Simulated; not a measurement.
Reactions of C2H5FTe, SMILES `CC(F)[TeH]`.

Computed with an electronic-structure code on PBE0-D4/def2-TZVP structures; ΔE is electronic, products minus reactants. CCSD(T)/CBS is the MP2 limit (def2-TZVPP, def2-QZVPP) plus CCSD(T) − MP2 in def2-TZVPP, frozen cores. This one scheme is used for every species. DFT in def2-TZVPP. Elements past krypton have def2 core potentials. For As, Te outer-core shells are correlated without core-valence functions, which leaves a few kJ/mol of doubt a bond. Scalar relativity is left out up to krypton. One conformer a species, not always the lowest.

| reaction | CCSD(T)/CBS(def2) (eV) |
| --- | --- |
| `CC(F)[TeH]` + `NCCN` → `CNCCN` + `FC[TeH]` | 0.38 |
| `CC(F)[TeH]` + `O[SiH2][AlH2]` → `O[SiH2][TeH]` + `C[CH](F)[AlH2]` | -0.87 |
| `CC(F)[TeH]` + `[NH2][AlH][SiH2]S` → `[NH2][AlH][SiH2][TeH]` + `CC(F)S` | -0.20 |
| `CC(F)[TeH]` + `BO` → `BOC(C)F` + H₂Te | 0.00 |
| `CC(F)[TeH]` + `ClC1(Cl)CC1` → `ClC1([TeH])CC1` + `CC(F)Cl` | ? |
| `CC(F)[TeH]` + `N[AsH2]` → `N[AsH][TeH]` + `CCF` | ? |
| `CC(F)[TeH]` + `F[SiH2][AlH][NH][SiH3]` → `[SiH3][NH][AlH][TeH]` + `CC(F)[SiH2]F` | ? |
| `CC(F)[TeH]` + `B1CS1` → `[TeH]B1CS1` + `CCF` | -1.10 |
| `CC(F)[TeH]` + `FC1CO1` → `FC1([TeH])CO1` + `CCF` | 0.03 |
| `CC(F)[TeH]` + `OBO` → `OB(O)[TeH]` + `CCF` | -0.76 |

Q: Fill in the missing values. (Best estimate.)

A: Computed: `CC(F)[TeH]` + `ClC1(Cl)CC1` → `ClC1([TeH])CC1` + `CC(F)Cl`: -0.32 eV; `CC(F)[TeH]` + `N[AsH2]` → `N[AsH][TeH]` + `CCF`: -1.14 eV; `CC(F)[TeH]` + `F[SiH2][AlH][NH][SiH3]` → `[SiH3][NH][AlH][TeH]` + `CC(F)[SiH2]F`: -1.57 eV.

Largest T1 diagnostic: 0.016, for `B1CS1`.

Wall times of runs on species here (3 to 15 atoms): PBE0-D4/def2-TZVPP single point (28 runs), 0.25 to 7 s each; PBE0-D4/def2-TZVP vibrational analysis (22 runs), 1.5 s to 4.3 min each. They ran on 2 to 4 threads of various AMD EPYC, Arm Neoverse and Intel Xeon processors (where recorded). Some hosts were shared with other jobs. The program was a development build.
